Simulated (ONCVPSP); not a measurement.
**Building the ONCV potential for radium (Ra) (LDA (Perdew-Zunger), scalar-relativistic).**

The input file (ONCVPSP 4.0.1):

```
# ATOM AND REFERENCE CONFIGURATION
# atsym  z   nc   nv     iexc    psfile
  Ra 88.00   13    4        3      upf
#
#   n    l    f
    1    0    2.00
    2    0    2.00
    2    1    6.00
    3    0    2.00
    3    1    6.00
    3    2   10.00
    4    0    2.00
    4    1    6.00
    4    2   10.00
    4    3   14.00
    5    0    2.00
    5    1    6.00
    5    2   10.00
    6    0    2.00
    6    1    6.00
    7    0    1.75
    7    1    0.25
#
# PSEUDOPOTENTIAL AND OPTIMIZATION
# lmax
    2
#
#   l,   rc,      ep,       ncon, nbas, qcut
    0    2.50    0.00    3    6    6.40
    1    0.90    0.00    4    8   15.30
    2    1.90    0.08    3    6    5.90
#
# LOCAL POTENTIAL
# lloc, lpopt,  rc(5),   dvloc0
    4    5    0.70   -1.00
#
# VANDERBILT-KLEINMAN-BYLANDER PROJECTORs
# l, nproj, debl
    0    2    3.30
    1    2    1.20
    2    1    3.00
#
# MODEL CORE CHARGE
# icmod, fcfact, rcfact
    3    2.75    1.20
#
# LOG DERIVATIVE ANALYSIS
# epsh1, epsh2, depsh
   -3.00    5.00    0.02
#
# OUTPUT GRID
# rlmax, drl
    6.00    0.01
#
# TEST CONFIGURATIONS
# ncnf
    4
# nvcnf
#   n    l    f
    4
    6    0    2.00
    6    1    6.00
    7    0    2.00
    7    1    0.00
#
    4
    6    0    2.00
    6    1    6.00
    7    0    1.00
    7    1    0.00
#
    4
    6    0    2.00
    6    1    6.00
    7    0    0.00
    7    1    0.00
#
    4
    6    0    2.00
    6    1    6.00
    7    0    1.50
    7    1    0.00
#
```

Command:

```bash
oncvpsp.x < Ra.dat > Ra.out
```

The program printed (shortened: citation, most of the input echo, consistency checks and plot data are left out):

```
ONCVPSP  (Optimized Norm-Conservinng Vanderbilt PSeudopotential)
scalar-relativistic version 4.0.1

#   n    l    f        energy (Ha)
    1    0    2.00    -3.8280151E+03
    2    0    2.00    -7.0355746E+02
    2    1    6.00    -5.9276006E+02
    3    0    2.00    -1.7451690E+02
    3    1    6.00    -1.4341005E+02
    3    2   10.00    -1.1459274E+02
    4    0    2.00    -4.2793805E+01
    4    1    6.00    -3.2618618E+01
    4    2   10.00    -2.1771421E+01
    4    3   14.00    -1.0038805E+01
    5    0    2.00    -8.9271866E+00
    5    1    6.00    -5.8787266E+00
    5    2   10.00    -2.5582981E+00
    6    0    2.00    -1.3062405E+00
    6    1    6.00    -6.2663398E-01
    7    0    1.75    -1.3356523E-01
    7    1    0.25    -4.5445923E-02

Reference configufation results
  iterations    24
  all-electron total energy (Ha)   -2.49615191D+04

Begin loop to  construct optimized pseudo wave functions
and semi-local pseudopoentials for all angular momenta

Calculating optimized projector #   1

 for l=   0

    Fraction of norm inside rc  0.927372
    Optimizing pswf for qcut=   6.41 a_B^-1,  ecut=  20.51 Ha
    Residual kinetic energy error=  6.43D-08 Ha
 ERROR pspot:  first pseudo wave function has node,          program will stop
 ERROR pspot: try changing psp parameters for this l
```

The run stopped because the optimised pseudo-wave of the first projector has a node, so the radial equation cannot be inverted for a potential.

The run took about 0.19 s on one core of a shared server CPU.
